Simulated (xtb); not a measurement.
Intended: C4H11O2, charge +1, singlet, geometry from GFN2-xTB, atoms displaced at random by about 0.06 Å a coordinate, GFN2-xTB run with xtb.

Input for xtb:
```
$ xtb mol.xyz --gfn 2 --chrg 1 --uhf 0 --opt --alpb cchl3 --json

# file mol.xyz
17

C      2.34591635    -0.15510632     0.30459725
O      1.17177833    -0.27372600     0.84586061
C     -0.02617604     0.71062503     0.56765049
C     -0.68586463     0.32429518    -0.53571224
C     -2.18385219     0.68539777    -0.53019225
O     -0.61316862    -1.20263498    -0.52943236
H      2.36457319    -0.01156389    -0.82855954
H      2.92518074    -0.97353375     0.51614204
H      2.79437884     0.70633906     0.65406173
H      0.54363960    -1.03546906     0.40412220
H     -0.44976694     0.87506903     1.42743223
H      0.61337137     1.76473850     0.27018475
H     -0.30084662     0.32439779    -1.68803110
H     -2.77986924     0.26894303    -1.45207741
H     -2.73991329     0.41270244     0.32131448
H     -2.18458726     1.86234929    -0.66182449
H     -1.42581485    -1.61594723    -0.10779927
```

The log (banner, timings and long lists left out):

```
   ID    Z sym.   atoms
    1    6 C      1, 3-5
    2    8 O      2, 6
    3    1 H      7-17

           -------------------------------------------------
          |                Calculation Setup                |
           -------------------------------------------------

########################################################################
[ERROR] Program stopped due to fatal error
-2- Could not setup defaults
-1- solv_model_loadInternalParam: solvent: 'cchl3' is not parametrized
########################################################################
```

### Question
Why isn't this the intended calculation, and what should change?

### Answer
The solvent name is misspelt. The program stops before any SCF cycle: `-1- solv_model_loadInternalParam: solvent: 'cchl3' is not parametrized`. Mend: a solvent from the ALPB list, or none as in the mended run.
```diff
-$ xtb mol.xyz --gfn 2 --chrg 1 --uhf 0 --opt --alpb cchl3 --json
+$ xtb mol.xyz --gfn 2 --chrg 1 --uhf 0 --opt --json
```
The mended run converges to -21.84420 Eh.
